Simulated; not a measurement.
Saddle point of CH$_{10}$OSi$_{2}$, closed shell (CH₆OSi ([CH3][SiH2][OH]) + SiH₄ → CH₈Si₂ ([CH3][SiH2][SiH3]) + H₂O; bonds formed: Si1–Si7, O2–H6; bonds broken: Si1–O2, H6–Si7), PBE0-D4/def2-TZVP structure:

```xyz
14
angstrom
Si -0.7699 -0.3286 0.6632
O -0.3310 -1.8577 -0.2982
H -1.9562 0.4641 0.2535
H -1.3426 -1.2428 1.7142
C 0.6215 0.5388 1.5590
H 0.1649 -1.2975 -1.0218
Si 0.1283 0.7177 -1.7683
H 0.1223 -2.6015 0.1325
H 0.3172 0.7439 2.5894
H 1.4990 -0.1129 1.5995
H 0.9150 1.4690 1.0733
H 1.4838 0.7253 -2.4193
H -0.8510 0.6940 -2.9030
H -0.0013 2.0880 -1.1741
```

Energies are electronic, without zero-point energy. Barriers and step energies count from the start structure reached by relaxing down the imaginary mode; all methods use the PBE0-D4 structures, on which another method's saddle can fall below an end. Program: an electronic-structure code. Basis: def2-TZVPP, with def2-QZVPP for the basis limit. Cores are frozen in the correlated methods. B3LYP uses VWN-RPA correlation. Extrapolation: Hartree–Fock as exp(−7.88 √X), correlation as X^−2.97.

```csv
method,barrier (eV),step energy (eV)
SPW92,?,0.645
PBE-D4,2.196,0.644
BLYP-D4,2.520,0.837
r2SCAN-D4,2.511,0.816
B97M-V,2.618,0.821
PBE0-D4,2.425,0.709
B3LYP-D4,?,0.879
r2SCAN0-D4,2.630,0.839
BHLYP-D4,2.954,0.960
CAM-B3LYP-D4,2.812,0.950
wB97X-V,2.771,0.858
wB97M-V,2.673,0.893
B2PLYP,2.824,0.944
PBE-QIDH,2.680,0.833
RPA on PBE,2.826,0.903
HF,?,1.163
MP2,2.803,0.935
CCSD,2.928,0.913
CCSD(T),2.786,0.875
```

Question: Fill in the withheld barriers. (To be estimated.)

Answer: Computed: B3LYP-D4 2.686; SPW92 1.877; HF 3.628 eV. Each is the energy of the saddle less that of the start structure, by the same method.

For comparison, the barrier by CCSD(T) at an estimated basis limit (MP2 extrapolated from triple and quadruple zeta, plus CCSD(T) − MP2 in triple zeta) is 2.771 eV.

The T1 diagnostic stays at or below 0.013.

Labels in which every atom is bracketed show which atoms are joined, not bond orders.

For scale, one of the runs: CCSD(T)/def2-TZVPP, 286 basis functions, launched by `dft run in.yaml --threads 8 --pin off --events-out ev --progress --plain --max-ram 19148MiB`. The run took 63 s on 8 CPU threads of an Intel Xeon Platinum 8259CL (shared host), with 8.3 GiB of host memory at its peak.
